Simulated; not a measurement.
Md XLIX, configuration [Kr] 4d10 4f7.

Method: Dirac Kohn-Sham, exchange-only PBE, spin-unpolarised, spherical densities, finite nucleus; open shells fill j = l - 1/2 first; Fermi nuclear charge, rms radius 5.89 fm (estimated from 0.836 A^(1/3) + 0.57 fm); computed with a radial shooting solver on a logarithmic mesh with Libxc functionals.

Energy parts (Ry):
| part | energy |
|---|---|
| total | -68681.4135 |
| kinetic | 89800.9579 |
| electron-nucleus | -173668.7365 |
| Hartree | 16145.1478 |
| exchange | -958.7826 |

Orbitals (lengths in bohr, moments of r in powers of bohr; <r^-3> diverges for s and p1/2; r(max) is where P^2 peaks):
orbital  occ.  eigenvalue (Ry)    r(max)  <r^-3>  <1/r>      <r^2>  small-component weight
1s1/2       2        -10871.22  0.006778       -  146.4  0.0001990                1.59e-01
2s1/2       2        -2232.077   0.04183       -  37.90   0.002880                3.82e-02
2p1/2       2        -2168.173   0.02890       -  38.00   0.001933                3.85e-02
2p3/2       4        -1715.216   0.03908   49920  25.42   0.003086                3.12e-02
3s1/2       2        -692.5037    0.1186       -  13.68    0.01859                1.34e-02
3p1/2       2        -662.7450    0.1090       -  13.61    0.01648                1.34e-02
3p3/2       4        -554.8205    0.1288   13070  10.27    0.02233                1.12e-02
3d3/2       4        -508.3951   0.09822    2346  10.16    0.01653                1.11e-02
3d5/2       6        -487.7545    0.1033    1701  9.564    0.01805                1.06e-02
4s1/2       2        -286.8262    0.2584       -  6.102    0.07965                5.43e-03
4p1/2       2        -272.9884    0.2528       -  6.014    0.07767                5.35e-03
4p3/2       4        -240.6034    0.2871    4062  4.877    0.09847                4.58e-03
4d3/2       4        -219.0621    0.2717   717.7  4.735    0.09261                4.39e-03
4d5/2       6        -213.0311    0.2807   508.5  4.527    0.09833                4.22e-03
4f5/2       6        -185.9910    0.2281   139.2  4.333    0.08144                3.90e-03
4f7/2       1        -184.1586    0.2318   129.2  4.256    0.08374                3.83e-03
5s1/2       0        -153.7684    0.4848       -  3.235     0.2558                2.59e-03
5p1/2       0        -147.2676    0.4868       -  3.174     0.2593                2.53e-03
5p3/2       0        -134.7471    0.5372    1627  2.731     0.3097                2.28e-03

The highest occupied level is 4f7/2 at -2505.6 eV. Summed over all electrons, <r^2> = 2.598 bohr^2, which gives a Langevin (diamagnetic) susceptibility term of -2.06 x 10^-6 cm^3/mol. The electron density at the nucleus is 1.325e+07 e/bohr^3. The density falls to 0.001 e/bohr^3 at r = 0.87 bohr. For comparison, the ionisation energy in NIST's Atomic Spectra Database is 2480 eV (theoretical). In exact Kohn-Sham theory the highest level is minus the ionisation energy, but local and semilocal functionals leave it too shallow, through self-interaction and a potential that decays too fast; potentials with the right tail come closer.

Beside tabulated values, note that spin-unpolarised runs miss the spin-polarisation part of the exchange energy of open shells.

Cost: the calculation behind this needed 0.16 s of wall time on one thread (processor not recorded).
